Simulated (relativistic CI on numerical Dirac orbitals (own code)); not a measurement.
# F3+ to Ts3+: a trend down a group

Method of calculation: Dirac-Coulomb-Breit CI, separate exchange-only KLI orbitals for each configuration, model QED (radiative potential, 1s self-energy scaled to tabulated hydrogen-like ionisation energies), unscaled Slater integrals (own radial code, finite nucleus).

Each species is treated in one configuration, given outside its closed core. Radial values are for the open shell of highest l, unscaled and averaged over j; ζ includes the Breit term. Labels give the leading LS character, summed over repeated terms.

| Ion | Configuration | Its lowest level | LS weight (%) | Next level | E (cm⁻¹) | ζ (cm⁻¹) | g_J | g√(J(J+1)) |
| --- | --- | --- | --- | --- | --- | --- | --- | --- |
| F3+ | 2p2 | 3P_0 | 100 | 3P_1 | 227.89 | 433 |  | 0.00 |
| Cl3+ | 3p2 | 3P_0 | 100 | 3P_1 | 491.33 | 893.8 |  | 0.00 |
| Br3+ | 4p2 | 3P_0 | 98 | 3P_1 | 2477.5 | 3632 |  | 0.00 |
| I3+ | 5p2 | 3P_0 | 94 | 3P_1 | 6326.6 | 7380 |  | 0.00 |
| At3+ | 6p2 | 3P_0 | 81 | 3P_1 | 25679 | 22320 |  | 0.00 |
| Ts3+ | 7p2 | 3P_0 | 72 | 3P_1 | 80146 | 60410 |  | 0.00 |

With one configuration, terms of near-neutral atoms and ions can be 10 to 25 % off, and close levels can change places.

ζ grows 140-fold down the group, which carries the coupling from LS towards jj.

Timing: 6 timed runs behind this needed 0.07 to 0.34 s of wall time each (median 0.14 s), on one thread (processor not recorded).
